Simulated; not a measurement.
Results of a calculation; reference values are marked as such.
Ir IV, 74 electrons, occupied as [Xe] 4f14 5d5.75 5f0.25 (fractional occupations, a model configuration).

Code: a radial shooting solver on a logarithmic mesh with Libxc functionals. Model: Dirac Kohn-Sham, PBEsol, spin-unpolarised, spherical densities, point nucleus; open shells fill j = l - 1/2 first.

Energy parts (hartree):
part                       energy
total                 -17850.6695
kinetic                20347.9835
electron-nucleus      -44724.5260
Hartree                 6868.6495
exchange-correlation    -342.7765

Orbitals (lengths in bohr, moments of r in powers of bohr; <r^-3> diverges for s and p1/2; r(90%) holds 90 % of the orbital's charge):
| orbital | occ. | eigenvalue (hartree) | <r^-3> | <r^4> | <r> | r(90%) |
|---|---|---|---|---|---|---|
| 1s1/2 | 2 | -2793.956 | - | 4.811e-07 | 0.01744 | 0.0318 |
| 2s1/2 | 2 | -489.4072 | - | 0.00007085 | 0.07296 | 0.114 |
| 2p1/2 | 2 | -468.8530 | - | 0.00004235 | 0.06018 | 0.100 |
| 2p3/2 | 4 | -409.0653 | 18740 | 0.00006396 | 0.06849 | 0.111 |
| 3s1/2 | 2 | -115.3883 | - | 0.002593 | 0.1900 | 0.279 |
| 3p1/2 | 2 | -106.1872 | - | 0.002273 | 0.1801 | 0.271 |
| 3p3/2 | 4 | -93.09730 | 4310 | 0.003082 | 0.1954 | 0.292 |
| 3d3/2 | 4 | -77.74256 | 750.0 | 0.002062 | 0.1705 | 0.265 |
| 3d5/2 | 6 | -74.91340 | 628.5 | 0.002261 | 0.1752 | 0.271 |
| 4s1/2 | 2 | -25.56481 | - | 0.05941 | 0.4233 | 0.608 |
| 4p1/2 | 2 | -21.68536 | - | 0.06402 | 0.4267 | 0.621 |
| 4p3/2 | 4 | -18.58583 | 1022 | 0.08650 | 0.4605 | 0.669 |
| 4d3/2 | 4 | -12.22965 | 158.1 | 0.1064 | 0.4720 | 0.706 |
| 4d5/2 | 6 | -11.65435 | 129.5 | 0.1168 | 0.4833 | 0.723 |
| 5s1/2 | 2 | -4.80837 | - | 1.659 | 0.9758 | 1.40 |
| 5p1/2 | 2 | -3.58408 | - | 2.396 | 1.058 | 1.53 |
| 4f5/2 | 6 | -3.56701 | 25.76 | 0.2542 | 0.5310 | 0.862 |
| 4f7/2 | 8 | -3.45224 | 24.50 | 0.2702 | 0.5386 | 0.874 |
| 5p3/2 | 4 | -3.07594 | 165.0 | 3.381 | 1.153 | 1.67 |
| 5d3/2 | 4 | -1.43583 | 15.30 | 11.51 | 1.509 | 2.28 |
| 5d5/2 | 1.75 | -1.38151 | 12.30 | 12.89 | 1.552 | 2.34 |
| 6s1/2 | 0 | -1.18525 | - | 56.90 | 2.372 | 3.39 |
| 6p1/2 | 0 | -0.90601 | - | 104.2 | 2.748 | 3.95 |
| 6p3/2 | 0 | -0.83477 | 23.65 | 138.6 | 2.958 | 4.24 |
| 5f5/2 | 0.25 | -0.39264 | 0.1905 | 640.4 | 4.158 | 6.31 |
| 5f7/2 | 0 | -0.39190 | 0.1863 | 648.1 | 4.174 | 6.33 |

The highest occupied level is 5f5/2 at -10.684 eV. The configuration is held as typed, so some empty levels lie below it. The density falls to 0.001 e/bohr^3 at r = 3.49 bohr. Summed over all electrons, <r^2> = 41.11 bohr^2, which gives a Langevin (diamagnetic) susceptibility term of -32.6 x 10^-6 cm^3/mol.

Run time: the calculation behind this took 0.17 s (wall time) on one thread (processor not recorded).
